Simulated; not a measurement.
Start from `CC[Si](N)(N)Cl` and change one atom or group to get `N[Si](N)(F)Cl`.

PBE0-D4/def2-TZVP geometries, multiplicity 1. Each molecule was computed in one conformer, which needn't be the lowest.

```tsv
property	`CC[Si](N)(N)Cl`
HOMO–LUMO gap (ωB97M-V/def2-TZVPP) / eV	11.92
LUMO energy (PBE/def2-TZVPP) / eV	-0.03
size of the dipole moment (PBE/def2-TZVPP) / D	2.08
HOMO energy (PBE/def2-TZVPP) / eV	-6.01
HOMO–LUMO gap (PBE/def2-TZVPP) / eV	5.98
HOMO–LUMO gap (PBE0/def2-TZVPP) / eV	8.21
```

**Question.** Give the same properties after the change, and the shifts. (Best estimate.)

**Answer.** The program gave:
| property | `N[Si](N)(F)Cl` | shift |
| --- | --- | --- |
| HOMO–LUMO gap (ωB97M-V/def2-TZVPP) / eV | 12.50 | 0.58 |
| LUMO energy (PBE/def2-TZVPP) / eV | -0.17 | -0.14 |
| size of the dipole moment (PBE/def2-TZVPP) / D | 2.46 | 0.38 |
| HOMO energy (PBE/def2-TZVPP) / eV | -6.55 | -0.54 |
| HOMO–LUMO gap (PBE/def2-TZVPP) / eV | 6.38 | 0.40 |
| HOMO–LUMO gap (PBE0/def2-TZVPP) / eV | 8.72 | 0.51 |

With PBE0 the HOMO falls by 0.61 eV and the LUMO falls by 0.10 eV, so the gap widens by about 0.51 eV. PBE moves the HOMO by -0.54 eV and ωB97M-V by -0.62 eV. Dipoles are sizes alone; their direction can turn.

Positive LUMOs are unbound, so they and the gaps depend on the basis.

Wall times of runs on species here (9 to 15 atoms): PBE0-D4/def2-TZVPP single point (2 runs), 1.8 to 4.3 s each on 2 to 4 threads, plus one NVIDIA H100 GPU for one of the runs; PBE0-D4/def2-TZVP vibrational analysis, 78 s on 4 threads. They ran on AMD EPYC 7R13 or Intel Xeon Platinum 8581C. The hosts and some GPUs were shared with other jobs. The program was a development build.
